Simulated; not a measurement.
Ho III, 65 electrons, occupied as [Xe] 4f11.

Calculated with a radial shooting solver on a logarithmic mesh with Libxc functionals: scalar-relativistic Kohn-Sham, OLYP, spin-unpolarised, spherical densities, point nucleus.

Energy parts (Ry):
| part | energy |
|---|---|
| total | -25240.6409 |
| kinetic | 27300.0927 |
| electron-nucleus | -61791.0060 |
| Hartree | 9799.8684 |
| exchange-correlation | -549.5961 |

Orbitals (lengths in bohr, moments of r in powers of bohr; <r^-3> diverges for s and p1/2):
orbital	occ.	eigenvalue (Ry)	<r^2>	<r>	<1/r>	<r^-3>
1s	2	-4079.910	0.0005882	0.02074	76.06	-
2s	2	-683.7105	0.009167	0.08809	17.69	-
2p	6	-605.8632	0.007440	0.07806	16.38	13550
3s	2	-153.5552	0.06035	0.2298	6.519	-
3p	6	-129.7695	0.06068	0.2288	6.100	2903
3d	10	-99.64565	0.05065	0.2077	5.786	387.4
4s	2	-31.16004	0.3037	0.5186	2.751	-
4p	6	-23.33202	0.3441	0.5499	2.520	653.0
4d	10	-12.76925	0.4126	0.5960	2.224	73.02
4f	11	-1.28925	0.9564	0.8379	1.610	9.873
5s	2	-4.76199	1.825	1.273	1.040	-
5p	6	-2.94862	2.575	1.504	0.8659	82.20

The highest occupied level is 4f at -17.541 eV. For comparison, the ionisation energy in NIST's Atomic Spectra Database is 22.79 eV (semi-empirical). In exact Kohn-Sham theory the highest level is minus the ionisation energy, but local and semilocal functionals leave it too shallow, through self-interaction and a potential that decays too fast; potentials with the right tail come closer.

Beside tabulated values, note that spin-unpolarised runs miss the spin-polarisation part of the exchange energy of open shells.

The calculation behind this took 0.2 s of wall time on one thread (processor not recorded).
